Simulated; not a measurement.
`O[Si](F)(Cl)CS` + `C#CC[SiH3]` → `O[Si](F)([SiH3])Cl` + `C#CCCS`  (formal exchange of groups at the Si–C bond)

Calculated with an electronic-structure code (gas phase, PBE0-D4/def2-TZVP geometries, no zero-point term in ΔE). CCSD(T)/CBS is the MP2 limit (def2-TZVPP, def2-QZVPP) plus CCSD(T) − MP2 in def2-TZVPP, frozen cores. DFT in def2-TZVPP. One conformer a species, not always the lowest.

`O[Si](F)(Cl)CS`:

Z-matrix (Å, degrees):
```
Si
F 1 1.590
Cl 1 2.038 2 106.1
O 1 1.623 2 110.1 3 -119.9
C 1 1.847 2 109.1 3 121.5
H 4 0.958 1 119.6 2 77.7
S 5 1.813 1 112.7 2 176.7
H 5 1.093 1 108.8 2 -66.0
H 5 1.093 1 110.6 2 51.6
H 7 1.343 5 96.8 1 -50.2
```

`C#CC[SiH3]`:

Cartesian coordinates in Å:
```
C -0.832 -2.180 -0.430
C -0.789 -0.982 -0.349
C -0.675 0.453 -0.229
Si 1.029 0.941 0.437
H -0.886 -3.240 -0.507
H -0.824 0.936 -1.201
H -1.442 0.847 0.445
H 2.084 0.461 -0.489
H 1.231 0.341 1.779
H 1.103 2.423 0.544
```

`O[Si](F)([SiH3])Cl`:

```xyz
9

O     0.158   -1.882   -0.424
Si    0.555   -0.313   -0.556
F     0.487    0.140   -2.083
Si   -0.895    0.960    0.749
Cl    2.511   -0.034    0.000
H     0.759   -2.554   -0.753
H    -0.730    0.563    2.170
H    -0.548    2.394    0.583
H    -2.297    0.727    0.316
```

`C#CCCS`:

```xyz
11

C     1.434   -1.740   -0.367
C     1.039   -0.610   -0.273
C     0.530    0.744   -0.140
C    -0.830    0.796    0.551
S    -2.164    0.017   -0.388
H     1.797   -2.736   -0.456
H     0.454    1.202   -1.130
H     1.247    1.339    0.439
H    -1.139    1.837    0.669
H    -0.771    0.352    1.546
H    -1.598   -1.200   -0.451
```

```tsv
level	ΔE (kJ/mol)
PBE-D4	34.4
CCSD/def2-TZVPP	45.3
CCSD(T)/def2-TZVPP	44.6
SCS-MP2/def2-QZVPP	47.6
```

Task: What does CCSD(T)/CBS give? (Best estimate.)

Result: Computed: +44.0 kJ/mol. The listed levels differ from it by -9.6, 1.3, 0.6, 3.6 kJ/mol.

Largest T1 diagnostic among the species: 0.012.

From PBE to PBE0 (25 % exact exchange), in def2-TZVPP and without D4, ΔE moves by +4.9 kJ/mol.

CCSD(T)/CBS has its own doubt, a few kJ/mol and more with outer-core shells, so smaller differences from it don't rank the levels.

Wall-clock times of runs on species here (9 to 11 atoms): PBE-D4/def2-TZVPP single point (4 runs), 1.6 to 3.3 s each; PBE0-D4/def2-TZVPP single point (4 runs), 2.1 to 5.5 s each; MP2/def2-QZVPP single point (4 runs), 12 to 31 s each; PBE0-D4/def2-TZVP relaxation (4 runs), 17 to 67 s each; CCSD(T)/def2-TZVPP single point (4 runs), 52 s to 3.6 min each; PBE0-D4/def2-TZVP vibrational analysis (3 runs), 81 s to 2.4 min each. They ran on 2 to 4 threads of various AMD EPYC and Intel Xeon processors (where recorded). Some hosts were shared with other jobs. The program was a development build.
